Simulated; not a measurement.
The numbers below are computed, except where a source is named.
Species: neutral lutetium. Configuration: [Xe] 4f14 5d1 6s2 (the NIST ground configuration).

Level of theory: scalar-relativistic Kohn-Sham, MS2 meta-GGA, spin-polarised, spherical densities, finite nucleus; open shells are filled with parallel spins first (spin-orbit coupling, left out, can overturn this in heavy ions); meta-GGA in the generalised Kohn-Sham scheme; Fermi nuclear charge, rms radius 5.37 fm (a radial shooting solver on a logarithmic mesh with Libxc functionals).

Energy parts (eV):
| part | energy |
|---|---|
| total | -396224.77 |
| kinetic | 432854.43 |
| electron-nucleus | -976342.88 |
| Hartree | 155404.25 |
| exchange-correlation | -8140.57 |

Orbitals (lengths in bohr, moments of r in powers of bohr; <r^-3> diverges for s and p1/2; r(max) is where P^2 peaks):
orbital  occ.  eigenvalue (eV)   r(max)       <r^4>  <r^-3>   <1/r>
1s up       1        -63274.24  0.01213   7.068e-07       -   82.21
1s down     1        -63274.24  0.01213   7.068e-07       -   82.21
2s up       1        -10779.83  0.06925   0.0001079       -   19.19
2s down     1        -10779.82  0.06925   0.0001079       -   19.19
2p up       3        -9478.113  0.05662  0.00008349   16850   17.55
2p down     3        -9478.101  0.05662  0.00008349   16850   17.55
3s up       1        -2448.459   0.1954    0.004004       -   7.100
3s down     1        -2448.469   0.1954    0.004004       -   7.100
3p up       3        -2056.310   0.1930    0.004277    3696   6.591
3p down     3        -2056.317   0.1930    0.004277    3696   6.591
3d up       5        -1586.757   0.1576    0.003337   482.8   6.234
3d down     5        -1586.752   0.1576    0.003337   482.8   6.234
4s up       1        -489.8989   0.4462     0.09623       -   2.996
4s down     1        -489.8907   0.4462     0.09623       -   2.996
4p up       3        -361.0367   0.4672      0.1282   838.0   2.732
4p down     3        -361.0311   0.4672      0.1282   838.0   2.732
4d up       5        -193.0074   0.4809      0.1972   92.84   2.419
4d down     5        -193.0000   0.4810      0.1971   92.84   2.419
4f up       7          -9.5898   0.4689       1.601   13.83   1.824
4f down     7          -9.5237   0.4688       1.522   13.88   1.828
5s up       1         -61.1660    1.043       3.610       -   1.127
5s down     1         -60.9239    1.042       3.573       -   1.129
5p up       3         -31.8491    1.197       7.932   102.9  0.9313
5p down     3         -31.4751    1.194       7.802   104.0  0.9352
5d up       1          -1.9607    1.843       264.5   3.042  0.4757
5d down     0          -1.3463    1.825       354.8   2.997  0.4675
6s up       1          -4.8653    3.043       351.4       -  0.3482
6s down     1          -4.4917    3.106       390.0       -  0.3388
6p up       0          -1.4154    4.245        1763   5.321  0.2393
6p down     0          -1.1195    4.214        2107   4.937  0.2329

The highest occupied level is 5d up at -1.961 eV. Summed over all electrons, <r^2> = 73.77 bohr^2, which gives a Langevin (diamagnetic) susceptibility term of -58.4 x 10^-6 cm^3/mol. The electron density at the nucleus is 1.176e+06 e/bohr^3 (large components only). The spin density at the nucleus is 1.009 e/bohr^3 (1s -0.002, 2s -0.182, 3s 0.101, 4s 0.156, 5s -2.728, 6s 3.663). Spin moment in Bohr magnetons: 1. The density falls to 0.001 e/bohr^3 at r = 5.07 bohr.

Time and hardware: the calculation behind this took 0.48 s on one thread (processor not recorded).
